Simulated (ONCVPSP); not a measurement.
**Scattering properties, ONCV potential for Np (Z = 93)**

```json
{
  "Element": "neptunium",
  "Generator": "ONCVPSP 4.0.1",
  "Type": "optimised norm-conserving Vanderbilt (ONCV)",
  "Functional": "PBEsol",
  "Relativity": "scalar-relativistic",
  "Frozen core": "[Xe] 4f14 5d10",
  "Valence charge": "15",
  "Reference configuration": "5f4 6s2 6p6 6d1 7s2",
  "Partial waves": "6s+7s: rc 2.50 bohr, ncon 5, nbas 8, qcut 5 1/bohr, 3 projectors, debl 0.9 Ha; 6p: rc 1.70 bohr, ncon 4, nbas 7, qcut 5.6 1/bohr, 1 projector; 6d: rc 2.55 bohr, ncon 4, nbas 7, qcut 3.7 1/bohr, 2 projectors, debl 0.5 Ha; 5f: rc 1.45 bohr, ncon 4, nbas 9, qcut 11 1/bohr, 1 projector",
  "Local potential": "polynomial inside 1.30 bohr (lpopt 5, dvloc0 0 Ha)",
  "Core correction": "Teter function, fcfact 1.75, rcfact 1.4"
}
```

The phase is arctan(r·R′/R) of the radial function R(r), unwrapped; energies in Ha, scanned from -3 to 5 Ha. A pole is an energy at which the radial function vanishes at the test radius. The pseudo phase is shifted by a multiple of π to meet the all-electron one at the reference energy, and phase errors are pseudo minus all-electron; the curves can meet again beyond the range given. Levels narrower than the energy grid can be missing from the lists of poles. Where the grid stepped over a known ghost or core level, its pole and its step of π were put in at the level’s energy.

Question: For each channel, where are the poles, and over which energies does the pseudopotential scatter like the atom?

Answer:

| channel | radius (bohr) | reference energy (Ha) | poles, all-electron | poles, pseudo | unbroken range about the reference energy with phases within 0.05 rad | phase error 1 Ha above the reference energy (rad) |
| --- | --- | --- | --- | --- | --- | --- |
| s | 2.54 | -0.16 | -1.72, 2.51 | -1.81, -1.72, 2.51 | above -1.8 | +0.000 |
| p | 1.73 | -0.88 | 1.82 | -1.73, 1.85 | -1.4 to 4.4 | +0.004 |
| d | 2.58 | -0.08 | 0.87 | 0.87, 2.91 | below 2.0 | -0.000 |
| f | 1.47 | -0.16 | 1.34 | 1.37 | below 3.7 | +0.002 |

Note: ghosts flagged at negative energy: s at -49.2 eV, p at -47.4 eV; GHOST(+) flagged for d at 79.9 eV. A true bound ghost makes a file unfit for plane-wave use.

Phases in the d channel:

```
E (Ha)  all-electron  pseudo
 -2.98         1.371   1.371
 -2.54         1.348   1.347
 -2.10         1.315   1.314
 -1.66         1.263   1.262
 -1.22         1.169   1.168
 -0.78         0.933   0.933
 -0.34        -0.051  -0.051
  0.10        -1.189  -1.189
  0.54        -1.470  -1.470
  0.98        -1.598  -1.598
  1.42        -1.700  -1.702
  1.86        -1.842  -1.859
  2.30        -2.226  -2.539
  2.74        -3.724  -4.489
  3.18        -4.364  -5.327
  3.62        -4.529  -7.453
  4.06        -4.606  -7.669
  4.50        -4.653  -7.747
  4.94        -4.688  -7.793
```

The phases are scanned on a grid, which can step over a narrow ghost, so a range of agreement may be shorter than given.

Run time: the ONCVPSP run behind this took 7.1 s of wall time on one thread (processor not recorded).
